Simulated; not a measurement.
Reactions of CH5InO2, SMILES `[CH3][In]([OH])[OH]`.

Computed with an electronic-structure code on PBE0-D4/def2-TZVP structures; ΔE is electronic, products minus reactants. CBS: MP2 limit from def2 TZ/QZ plus the TZ coupled-cluster correction, frozen cores. This one scheme is used for every species. def2 core potentials past Kr. For Br, Ge, In, Sn, W outer-core shells are correlated without core-valence functions, which leaves a few kJ/mol of doubt a bond. Scalar relativity is left out up to krypton. One conformer a species, not always the lowest.

```tsv
reaction	HF/CBS(def2) (kJ/mol)
`[CH3][In]([OH])[OH]` + H₂O → `[OH][In]([OH])[OH]` + CH₄	-44
`[CH3][In]([OH])[OH]` + `CC` → `C[CH2][In]([OH])[OH]` + CH₄	14
`[CH3][In]([OH])[OH]` + `N#[C][GeH2][SH]` → `[OH][In]([OH])[SH]` + `[CH3][GeH2][C]#N`	-58
`[CH3][In]([OH])[OH]` + `CC(N)S` → `[CH3][In]([NH2])[OH]` + `CC(O)S`	32
`[CH3][In]([OH])[OH]` + `[OH][W]([F])(=[S])=[S]` → `C[O][W]([F])(=[S])=[S]` + `[OH][InH][OH]`	50
`[CH3][In]([OH])[OH]` + `C[O][Ge][F]` → `C[O][In]([OH])[OH]` + `[CH3][Ge][F]`	95
`[CH3][In]([OH])[OH]` + `CN(C)[Si]Br` → `[CH3][In]([OH])[Br]` + `CN(C)[Si]O`	-129
`[CH3][In]([OH])[OH]` + `[OH][Sn]([OH])([F])[Br]` → `[OH][In]([OH])[Br]` + `[CH3][Sn]([OH])([OH])[F]`	-57
`[CH3][In]([OH])[OH]` + `CC[Si]Cl` → `[OH][In]([OH])[Cl]` + `CC[Si]C`	8
`[CH3][In]([OH])[OH]` + `OC(F)Cl` → `[OH][In]([OH])[OH]` + `CC(F)Cl`	-47
```

Problem. Give the CCSD(T)/CBS values in the same order. (Estimate.)

Solution. The calculation gave: -32, 6, -49, 35, 72, 102, -96, -46, 29, -47 kJ/mol.

Largest T1 diagnostic: 0.022, for `[OH][W]([F])(=[S])=[S]`.

Wall-clock times of runs on species here (3 to 12 atoms): PBE0-D4/def2-TZVP relaxation (29 runs), 0.8 s to 1.8 min each on 2 to 8 threads, plus one NVIDIA H100 GPU for 3 of the runs; PBE0-D4/def2-TZVP vibrational analysis (26 runs), 0.8 s to 4.6 min each on 2 to 8 threads, plus one NVIDIA H100 GPU for one of the runs. They ran on various AMD EPYC, Arm Neoverse and Intel Xeon processors (where recorded). Some hosts and some GPUs were shared, so the times are rough. The program was a development build.
